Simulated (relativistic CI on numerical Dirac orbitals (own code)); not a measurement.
Forbidden transitions in Th43+

Method of calculation: Dirac-Coulomb-Breit CI, KLI orbitals optimised for each configuration, QED by a radiative potential, unscaled Slater integrals (own radial code, finite nucleus).

CI space (outside the closed core [Ar] 3d10): 4s²4p⁶4d¹⁰4f, 4s²4p⁶4d⁹4f², 4s²4p⁶4d¹⁰5s, 4s²4p⁵4d¹⁰4f², 4s²4p⁶4d¹⁰5p, 4s4p⁶4d¹⁰4f², 4s²4p⁴4d¹⁰4f³, 4s²4p⁶4d¹⁰5d, 4s²4p⁶4d⁹4f5s, 4s²4p⁶4d⁸4f²5s, 4s²4p⁶4d¹⁰5f, 4s²4p⁶4d⁹5s², 4s²4p⁶4d⁹4f5p, 4p⁶4d¹⁰4f³, 4s²4p⁶4d⁹5s5p, 4s²4p⁶4d¹⁰5g. Levels of other configurations are missing.

```csv
λ vac (nm),Lower,Upper,Type,A (s⁻¹),log gf
4.1729,4s²4p⁶4d¹⁰4f ²F°5/2 [1],4s²4p⁶4d⁹4f² ⁴D1/2 [29],M2,1.76e+05,-7.04
4.2083,4s²4p⁶4d¹⁰4f ²F°7/2 [2],4s²4p⁶4d⁹4f² ²H11/2 [43],M2,3.17e+04,-7.00
4.2370,4s²4p⁶4d¹⁰4f ²F°7/2 [2],4s²4p⁶4d⁹4f² ²H11/2 [40],M2,4.83e+04,-6.81
4.3179,4s²4p⁶4d¹⁰4f ²F°5/2 [1],4s²4p⁶4d⁹4f² ⁴P1/2 [13],M2,1.50e+04,-8.08
4.3190,4s²4p⁶4d¹⁰4f ²F°7/2 [2],4s²4p⁶4d⁹4f² ⁴H11/2 [32],M2,5.93e+03,-7.70
4.4570,4s²4p⁶4d¹⁰4f ²F°7/2 [2],4s²4p⁶4d⁹4f² ⁴H11/2 [18],M2,2.76e+03,-8.01
49.230,4s²4p⁶4d⁹4f² ²K13/2 [6],4s²4p⁶4d⁹4f² ²I13/2 [37],M1,1.58e+03,-6.09
49.453,4s²4p⁶4d⁹4f² ⁴H9/2 [7],4s²4p⁶4d⁹4f² ²H11/2 [40],M1,2.24e+03,-6.01
63.531,4s²4p⁶4d⁹4f² ⁴H9/2 [7],4s²4p⁶4d⁹4f² ⁴H11/2 [32],M1,3.76e+03,-5.56
70.533,4s²4p⁶4d⁹4f² ⁴F9/2 [14],4s²4p⁶4d⁹4f² ²H11/2 [40],M1,7.07e+03,-5.20
73.816,4s²4p⁶4d⁹4f² ²K13/2 [6],4s²4p⁶4d⁹4f² ²H11/2 [26],M1,5.18e+03,-5.29
75.358,4s²4p⁶4d⁹4f² ²K13/2 [6],4s²4p⁶4d⁹4f² ⁴I13/2 [24],M1,8.73e+03,-4.98
75.424,4s²4p⁶4d⁹4f² ⁴H11/2 [18],4s²4p⁶4d⁹4f² ²H11/2 [43],M1,8.17e+03,-5.08
79.180,4s²4p⁶4d⁹4f² ⁴H13/2 [20],4s²4p⁶4d⁹4f² ⁴H13/2 [45],M1,7.36e+03,-5.01
81.556,4s²4p⁶4d⁹4f² ⁴H9/2 [7],4s²4p⁶4d⁹4f² ²H11/2 [26],M1,2.94e+03,-5.45
82.276,4s²4p⁶4d⁹4f² ⁴H13/2 [20],4s²4p⁶4d⁹4f² ²H11/2 [43],M1,5.73e+03,-5.16
87.101,4s²4p⁶4d⁹4f² ⁴K15/2 [17],4s²4p⁶4d⁹4f² ²L17/2 [36],M1,1.72e+04,-4.45
91.224,4s²4p⁶4d⁹4f² ²K13/2 [6],4s²4p⁶4d⁹4f² ⁴H13/2 [20],M1,1.73e+03,-5.52
92.373,4s²4p⁶4d⁹4f² ²H9/2 [23],4s²4p⁶4d⁹4f² ²H11/2 [43],M1,7.13e+03,-4.96
92.802,4s²4p⁶4d¹⁰4f ²F°5/2 [1],4s²4p⁶4d¹⁰4f ²F°7/2 [2],M1,1.44e+04,-4.83
93.333,4s²4p⁶4d⁹4f² ⁴I11/2 [9],4s²4p⁶4d⁹4f² ²H11/2 [26],M1,9.82e+03,-4.81
95.648,4s²4p⁶4d⁹4f² ⁴H11/2 [18],4s²4p⁶4d⁹4f² ²I13/2 [37],M1,6.22e+03,-4.92
95.813,4s²4p⁶4d⁹4f² ⁴I11/2 [9],4s²4p⁶4d⁹4f² ⁴I13/2 [24],M1,1.41e+04,-4.57
104.50,4s²4p⁶4d⁹4f² ²H11/2 [26],4s²4p⁶4d⁹4f² ²H11/2 [43],M1,5.01e+03,-5.01
106.94,4s²4p⁶4d⁹4f² ⁴H13/2 [20],4s²4p⁶4d⁹4f² ²I13/2 [37],M1,3.24e+03,-5.11
110.41,4s²4p⁶4d⁹4f² ⁴H9/2 [15],4s²4p⁶4d⁹4f² ⁴H11/2 [32],M1,1.24e+04,-4.57
116.66,4s²4p⁶4d⁹4f² ⁴H9/2 [7],4s²4p⁶4d⁹4f² ⁴H11/2 [18],M1,1.00e+04,-4.61
120.23,4s²4p⁶4d⁹4f² ²K13/2 [6],4s²4p⁶4d⁹4f² ⁴K15/2 [17],M1,1.35e+04,-4.33
123.01,4s²4p⁶4d⁹4f² ⁴I11/2 [9],4s²4p⁶4d⁹4f² ⁴H13/2 [20],M1,4.40e+03,-4.85
131.18,4s²4p⁶4d⁹4f² ⁴K17/2 [22],4s²4p⁶4d⁹4f² ²L17/2 [36],M1,3.33e+03,-4.81
```

Terms are leading LS components. Brackets give the number of a level in order of energy, since labels repeat. The list gives strong lines, with weight on those to low levels, among the lowest 200 of 1911 levels, so that lines to higher ones, which can be the strongest, are missing. Levels whose partners in the same complex of configurations lie outside the list can be far off, and so can their lines. Rates are taken at the computed energies, electric ones in the length gauge.

At this charge energies of transitions that change n are usually good to better than 1 %, and those within a shell (Δn = 0) to a few per cent.

LS names give the leading component of a level, which can be under half, so a name can repeat, a term be missing and a line seem to break the LS rules.

The calculation behind this took 1.6 s (wall time) on one thread (processor not recorded).
